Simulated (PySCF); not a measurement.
Cl₂Pb, triplet, geometry from GFN2-xTB (such geometries of metal compounds can be far from the true shape) (the spin is typed, not shown lowest) (core potentials on Pb).

PySCF was given this input:
```python
from pyscf import gto, scf, dft

mol = gto.Mole()
mol.atom = '''
    Pb    0.01144871   -0.01642557    0.68658980
    Cl    0.85286476    1.01583236   -1.64722030
    Cl   -0.90808794   -0.93660315   -1.66456578
'''
mol.basis = 'def2-svp'
mol.ecp = {'Pb': 'def2-svp'}
mol.spin = 2
mol.verbose = 4
mol.build()

mf = dft.UKS(mol)
mf.xc = 'pbe0'
mf.grids.atom_grid = (99, 590)
mf.grids.prune = None
mf.kernel()
```

Task: What does this run give for the <S^2>, nuclear repulsion energy, Mulliken (on the basis functions themselves) charges in atom order, dipole moment?

Result: 
- <S^2>: 2.005
- nuclear repulsion energy: 205.4730 Eh
- Mulliken (on the basis functions themselves) charges in atom order: Pb1 0.39, Cl2 -0.20, Cl3 -0.20
- dipole moment: 3.46 D

These values belong to the state on which the SCF converged, which isn't shown to be the lowest.
